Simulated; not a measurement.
Consider the redistribution: `S[SiH2][SiH2]CCl` + `C=[C]([AlH2])[GeH3]` → `C=[C]([AlH2])[SiH2]S` + `ClC[SiH2][GeH3]`.

Computed with an electronic-structure code on PBE0-D4/def2-TZVP structures; ΔE is electronic, products minus reactants. CCSD(T)/CBS is the MP2 limit (def2-TZVPP, def2-QZVPP) plus CCSD(T) − MP2 in def2-TZVPP, frozen cores. DFT in def2-TZVPP. For Ge outer-core shells are correlated without core-valence functions, which leaves a few kJ/mol of doubt a bond. Scalar relativity is left out up to krypton. One conformer a species, not always the lowest. Close contacts that the SMILES don't draw, and that count in the energies: S···Al 2.57 Å in `C=[C]([AlH2])[SiH2]S`.

CCSD(T)/CBS gives -55.1 kJ/mol.

**Question.** Another level gave -50.9 kJ/mol. Which?
A. HF/def2-TZVPP
B. ωB97X-V/def2-TZVPP
C. PBE0-D4/def2-TZVPP
D. CCSD/def2-TZVPP

**Answer.** D. CCSD/def2-TZVPP -50.9, HF/def2-TZVPP -35.0, PBE0-D4 -64.2, ωB97X-V -56.7 kJ/mol.

Largest T1 diagnostic among the species: 0.012.

The D4 term adds −8.1 kJ/mol with B3LYP and −4.2 kJ/mol with PBE0; it sums over pairs of atoms, weighted by their polarisabilities, and B3LYP, whose exchange is more repulsive, gets the larger term. In def2-TZVPP, CCSD(T) changes the Hartree–Fock value by −19.1 kJ/mol (the triples alone add −3.1 kJ/mol) and MP2 changes it by −22.4 kJ/mol.

B3LYP here is the variant with VWN-RPA as its local correlation; programs differ in this.

CCSD(T)/CBS has its own doubt, a few kJ/mol and more with outer-core shells, so smaller differences from it don't rank the levels.

Wall times of runs on species here (11 to 12 atoms): PBE0-D4/def2-TZVPP single point (4 runs), 3.4 to 4.4 s each; MP2/def2-QZVPP single point (4 runs), 27 to 34 s each; PBE0-D4/def2-TZVP relaxation (4 runs), 26 to 34 s each; PBE0-D4/def2-TZVP vibrational analysis, 3.7 min. They ran on 4 threads of Arm Neoverse V1 or Arm Neoverse V2 (where recorded). Some hosts were shared with other jobs. The program was a development build.
